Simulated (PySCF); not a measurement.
Compound: C4H5F2N.
Geometry (GFN2-xTB, Å), atoms numbered from 1 in this order:
```xyz
12
C4H5F2N angstrom
N     -1.9773   -0.7284    0.8002
C     -0.8786   -1.0545    0.2895
C      0.2388   -0.1915   -0.1283
C      1.3265   -0.7571   -0.6487
F      2.3792   -0.0524   -1.0723
C      0.1172    1.3034    0.0083
F     -0.2219    1.6614    1.2912
H     -2.1121    0.2656    0.9755
H     -0.7186   -2.1161    0.1182
H      1.4617   -1.8197   -0.7922
H     -0.6772    1.6876   -0.6451
H      1.0636    1.8009   -0.2223
```

Mulliken charges (e) from the PBE0/pcSseg-1 density (PySCF), one withheld:

```json
{"atom": "N1", "bonded to": "C2 H8", "charge": "-0.3387"}
{"atom": "C2", "bonded to": "N1 C3 H9", "charge": "+0.1529"}
{"atom": "C3", "bonded to": "C2 C4 C6", "charge": "-0.4881"}
{"atom": "C4", "bonded to": "C3 F5 H10", "charge": "+0.3664"}
{"atom": "F5", "bonded to": "C4", "charge": "?"}
{"atom": "C6", "bonded to": "C3 F7 H11 H12", "charge": "+0.2833"}
{"atom": "F7", "bonded to": "C6", "charge": "-0.3343"}
{"atom": "H8", "bonded to": "N1", "charge": "+0.1697"}
{"atom": "H9", "bonded to": "C2", "charge": "+0.0959"}
{"atom": "H10", "bonded to": "C4", "charge": "+0.1083"}
{"atom": "H11", "bonded to": "C6", "charge": "+0.1241"}
{"atom": "H12", "bonded to": "C6", "charge": "+0.1224"}
```

Question: What is the charge on F5?

Answer: The charges add up to the total charge, 0. The others sum to +0.2619, which leaves -0.2619 e for F5 (vinyl fluorine); the computed value is -0.2618, the difference coming from rounding.

Question: Add each hydrogen's charge to the atom that carries it.

Answer: N1 -0.1690, C2 +0.2488, C4 +0.4747, C6 +0.5298. Atoms without hydrogen keep their charges.

Question: Across which bond do the charges differ most?

Answer: C4–C3: +0.3664 on C4 against -0.4881 on C3, a difference of 0.8545 e.

Question: Take the bonds between elements whose Pauling electronegativities differ by more than 0.25. In how many does the more electronegative atom carry the lower charge?

Answer: In 4 of 8; it doesn't in C2–H9, C4–H10, C6–H11 and C6–H12.

Question: How much positive and how much negative charge does this set hold in all?

Answer: +1.4230 e on 8 atoms and -1.4229 e on 4.

The Mulliken scheme counts on each atom the diagonal of the density matrix times the overlap matrix over that atom's basis functions. The structure is a single GFN2-xTB conformer in the gas phase; no vibrational or solvent corrections.

Time and hardware: the PBE0/pcSseg-1 NMR shielding run behind this (12 atoms in its input) needed 18 s of wall time on one thread of Intel Xeon Platinum 8488C, with a peak memory of 0.7 GiB. The host was shared with other jobs.
